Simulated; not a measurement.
These are the eigenvalues of the occupied orbitals of an atom or ion with whole-number occupations (hartree). Calculated with a radial shooting solver on a logarithmic mesh with Libxc functionals: scalar-relativistic Kohn-Sham, Wu-Cohen GGA, spin-unpolarised, spherical densities, finite nucleus; Fermi nuclear charge, rms radius of each element as measured or else 0.836 A^(1/3) + 0.57 fm.

| orbital | eigenvalue |
|---|---|
| 1s | -4609.046 |
| 2s | -873.4042 |
| 2p | -718.0335 |
| 3s | -223.5668 |
| 3p | -180.7471 |
| 3d | -145.2643 |
| 4s | -58.76730 |
| 4p | -44.78926 |
| 4d | -31.30688 |
| 4f | -17.24922 |
| 5s | -13.99764 |
| 5p | -9.59761 |
| 5d | -5.12124 |
| 6s | -2.85420 |
| 6p | -1.79259 |
| 5f | -1.08727 |

Which element is it, and in what charge state? The configuration may be excited.

Answer. Z = 95, americium, charge +3: Am3+ in [Rn] 5f6. The list shows which subshells hold electrons but not how many an open one holds; the 1s level, -4609 hartree, gives Z - s = 96.0 by -(Z - s)^2/2, which with screening and relativity narrows Z to a few neighbours, and the depths of the outer levels then fix element, charge and occupations together.

Timing: the run behind this took 0.16 s (wall time) on one thread (processor not recorded).
